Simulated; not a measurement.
Isolated molecules relaxed with PBE0-D4/def2-TZVP; ΔE leaves out vibrations. CCSD(T)/CBS is the MP2 limit (def2-TZVPP, def2-QZVPP) plus CCSD(T) − MP2 in def2-TZVPP, frozen cores. DFT in def2-TZVPP. B3LYP here is the variant with VWN-RPA as its local correlation; programs differ in this. One conformer a species, not always the lowest.

Reaction (formal exchange of groups at the Si–S bond): `F[SiH2]S[SiH2]Cl` + `C1[SiH2][SiH2]1` → `F[SiH2][SiH]1C[SiH2]1` + `S[SiH2]Cl`

`F[SiH2]S[SiH2]Cl`:

```xyz
9

F    -0.220   -0.264   -2.484
Si    0.431   -0.976   -1.212
S     1.413    0.445    0.023
Si   -0.286    1.067    1.144
Cl   -0.676   -0.208    2.702
H    -0.665   -1.637   -0.470
H     1.460   -1.919   -1.695
H    -1.490    1.096    0.286
H     0.034    2.395    1.706
```

`C1[SiH2][SiH2]1`:

Z-matrix (Å, degrees):
```
C
Si 1 1.897
Si 1 1.897 2 72.6
H 1 1.088 2 117.1 3 112.0
H 1 1.088 2 117.1 3 -112.1
H 2 1.482 1 116.2 3 -111.6
H 2 1.482 1 116.2 3 111.6
H 3 1.482 1 116.2 2 111.6
H 3 1.482 1 116.2 2 -111.6
```

`F[SiH2][SiH]1C[SiH2]1`:

```xyz
12

F     3.133   -0.312    0.891
Si    1.616   -0.703    1.248
Si    0.210   -0.631   -0.589
C    -0.453    1.092   -1.076
Si   -1.861    0.187   -0.209
H     1.641   -2.057    1.857
H     1.119    0.285    2.242
H     0.443   -1.571   -1.713
H    -0.571    1.264   -2.144
H    -0.012    1.954   -0.582
H    -2.251    0.690    1.128
H    -3.014   -0.199   -1.054
```

`S[SiH2]Cl`:

Z-matrix (Å, degrees):
```
Si
Cl 1 2.054
S 1 2.120 2 112.9
H 1 1.478 2 108.5 3 -116.6
H 1 1.479 2 106.5 3 122.3
H 3 1.344 1 94.3 2 70.4
```

| species | B3LYP energy (Eh) |
| --- | --- |
| `F[SiH2]S[SiH2]Cl` | -1539.96079 |
| `C1[SiH2][SiH2]1` | -620.73389 |
| `F[SiH2][SiH]1C[SiH2]1` | -1010.81601 |
| `S[SiH2]Cl` | -1149.85681 |

Work out ΔE.

ΔE = (-1010.81601) + (-1149.85681) − (-1539.96079) − (-620.73389) = 0.02186 Eh = +0.59 eV. CCSD(T)/CBS gives +0.66 eV.

Largest T1 diagnostic among the species: 0.013.

From PBE to PBE0 (25 % exact exchange), in def2-TZVPP and without D4, ΔE moves by +0.05 eV. The D4 term adds +0.04 eV with B3LYP and +0.02 eV with PBE0; it sums over pairs of atoms, weighted by their polarisabilities, and B3LYP, whose exchange is more repulsive, gets the larger term.

Wall times of runs on species here (6 to 12 atoms): PBE0-D4/def2-TZVPP single point (4 runs), 1.9 to 7 s each on 2 to 4 threads; MP2/def2-QZVPP single point (4 runs), 3.7 to 26 s each on 2 to 4 threads, plus one NVIDIA H100 GPU for one of the runs; CCSD(T)/def2-TZVPP single point (4 runs), 2.9 s to 2.7 min each on 2 to 4 threads, plus one NVIDIA H100 GPU for one of the runs; PBE0-D4/def2-TZVP relaxation (4 runs), 18 to 36 s each on 2 to 4 threads, plus one NVIDIA H100 GPU for one of the runs; PBE0-D4/def2-TZVP vibrational analysis (2 runs), 44 to 73 s each on 2 threads. They ran on AMD EPYC 7B13 or AMD EPYC 7R13 (where recorded). Some hosts and some GPUs were shared, and the program was a development build.
